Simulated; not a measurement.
The actinium ion Ac3+, 86 electrons, occupied as [Xe] 4f14 5d9.75 6s2 6p6 7s0.25 (fractional occupations, a model configuration). Method: Dirac Kohn-Sham, PBE, spin-unpolarised, spherical densities, point nucleus; open shells are shared between the two j in proportion to 2j + 1; computed with a radial shooting solver on a logarithmic mesh with Libxc functionals.

Unscreened Slater integrals over Kohn-Sham orbitals (cm^-1). Large and small components are both included.

integral          value
F0(7s1/2,7s1/2)   56792
F0(7s1/2,6p3/2)   67428
G1(7s1/2,6p3/2)  8752.7
F0(7s1/2,6p1/2)   68642
G1(7s1/2,6p1/2)  5998.5
F0(7s1/2,6s1/2)   69720
G0(7s1/2,6s1/2)  3690.7
F0(6p3/2,6p3/2)  100490
F2(6p3/2,6p3/2)   55310
F0(6p3/2,6p1/2)  105610
G2(6p3/2,6p1/2)   55484
F0(6p3/2,6s1/2)  110040
G1(6p3/2,6s1/2)   66433
F0(6p1/2,6p1/2)  112030
F0(6p1/2,6s1/2)  117740
G1(6p1/2,6s1/2)   80787
F0(6s1/2,6s1/2)  124760

Cost: the calculation behind this took 0.21 s (wall time) on one thread (processor not recorded).
